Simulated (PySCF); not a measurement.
Several orderings of computed values.

All species are isolated and taken at one optimised geometry, non-relativistic unless stated; the electronic structure was computed with PySCF and density fitting.

The conformers computed, where there is a choice (atom-mapped SMILES and torsion angles):
- `[CH:1]#[C:2][C@H:3]([N:4]=[CH2:5])[CH:6]([F:7])[F:8]`: C2–C3–N4–C5 121°, C2–C3–C6–F7 -173°
- `[CH3:1]/[CH:2]=[CH:3]/[Si@@H:4]([CH2:5][CH2:6][CH3:7])[NH:8][CH3:9]`: C2–C3–Si4–C5 -94°, C3–Si4–C5–C6 -48°, Si4–C5–C6–C7 179°, C3–Si4–N8–C9 -173°
- `[SiH3:1][CH2:2][SiH2:3][c:4]1[cH:5][cH:6][cH:7][cH:8][cH:9]1`: Si1–C2–Si3–C4 -77°, C2–Si3–C4–C5 6°
- `[CH2:1]=[CH:2][P@:3](=[O:4])([CH2:5][CH3:6])[CH2:7][C:8]([CH3:9])=[O:10]`: C1–C2–P3–O4 3°, C2–P3–C5–C6 73°, C2–P3–C7–C8 179°, P3–C7–C8–C9 89°
- `[CH2:1]=[C:2]([CH3:3])[SiH2:4][C@H:5]([F:6])[C:7](=[O:8])[OH:9]`: C1–C2–Si4–C5 -17°, C2–Si4–C5–F6 -163°, Si4–C5–C7–O8 -87°, H–O9–C7–C5 -179°

The conformers of `O=C/C=C(\CCF)[SiH2]O`, `CC(=O)CP1CCOCC1` and `CN[SiH2]S[C@@H](C)CS` aren't listed.

Problem. Rank by dipole moment, highest first (PBE0/pcSseg-1 at GFN2-xTB geometries).
A. `c1cccc(c1)[SiH2]C[SiH3]`
B. `C=C[P@](=O)(CC)CC(C)=O`
C. `C#C[C@H](N=C)C(F)F`
D. `C/C=C/[Si@@H](CCC)NC`
E. `C=C(C)[SiH2][C@H](F)C(=O)O`

Solution. B (3.53 D), C (2.13 D), E (1.43 D), D (0.94 D), A (0.65 D).

Problem. Rank by HOMO–LUMO gap, highest first (PBE0/pcSseg-1 at GFN2-xTB geometries).
A. `O=C/C=C(\CCF)[SiH2]O`
B. `CN[SiH2]S[C@@H](C)CS`
C. `C#C[C@H](N=C)C(F)F`
D. `CC(=O)CP1CCOCC1`

Solution. C (7.04 eV), B (6.62 eV), D (6.47 eV), A (5.18 eV).

Problem. Give the two extremes of that set in kcal/mol.

Solution. `O=C/C=C(\CCF)[SiH2]O`: 119 kcal/mol; `C#C[C@H](N=C)C(F)F`: 162 kcal/mol.

Problem. Rank by HOMO energy, lowest first (PBE0/pcSseg-1 at GFN2-xTB geometries).
A. `CC(=O)CP1CCOCC1`
B. `C=C(C)[SiH2][C@H](F)C(=O)O`
C. `[C@H](CS)(S[SiH2]NC)C`
D. `c1ccc([SiH2]C[SiH3])cc1`
E. `O=C/C=C(\CCF)[SiH2]O`
F. `C#C[C@H](N=C)C(F)F`
G. `C/C=C/[Si@@H](CCC)NC`

Solution. F (-7.91 eV), B (-7.71 eV), E (-7.52 eV), D (-7.37 eV), A (-7.02 eV), C (-6.69 eV), G (-6.49 eV).

Cost: 8 timed runs behind this (PBE0/pcSseg-1 NMR shielding; inputs of 13 to 26 atoms) took 34 s to 4 min of wall time each (median 62 s), on one thread of various Arm Neoverse and Intel Xeon processors (where recorded). Some hosts were shared with other jobs.
